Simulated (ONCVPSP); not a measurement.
PBE ONCV dataset for neptunium, fully relativistic all-electron reference.

```
Element                 : Np (Z = 93)
Generator               : ONCVPSP 4.0.1
Type                    : optimised norm-conserving Vanderbilt (ONCV)
Functional              : PBE
Relativity              : fully relativistic
Frozen core             : [Rn]
Valence charge          : 7
Reference configuration : 5f4 6d1 7s1 (charge +1)
Partial waves           : 7s: rc 3.25 bohr, ncon 4, nbas 8, qcut 2 1/bohr, 2 projectors, debl 1.6 Ha; p scattering state at 0.42 Ha: rc 3.00 bohr, ncon 3, nbas 6, qcut 2.7 1/bohr, 2 projectors, debl 2.6 Ha; 6d: rc 3.90 bohr, ncon 4, nbas 9, qcut 3.6 1/bohr, 2 projectors, debl 1.3 Ha; 5f: rc 1.55 bohr, ncon 5, nbas 10, qcut 9.7 1/bohr, 2 projectors, debl 0.3 Ha
Local potential         : polynomial inside 1.35 bohr (lpopt 4, dvloc0 4 Ha)
Core correction         : none
```

Open shells are filled in proportion to 2j + 1.

**Question.** Is a potential produced?

**Answer.** No. ONCVPSP 4.0.1 stopped with "ERROR pspot: first pseudo wave function has node, program will stop": the optimised pseudo-wave of the first projector has a node, so the radial equation cannot be inverted for a potential. It happened in the s channel.

The ONCVPSP run behind this lasted 0.53 s of wall time on one thread (processor not recorded).
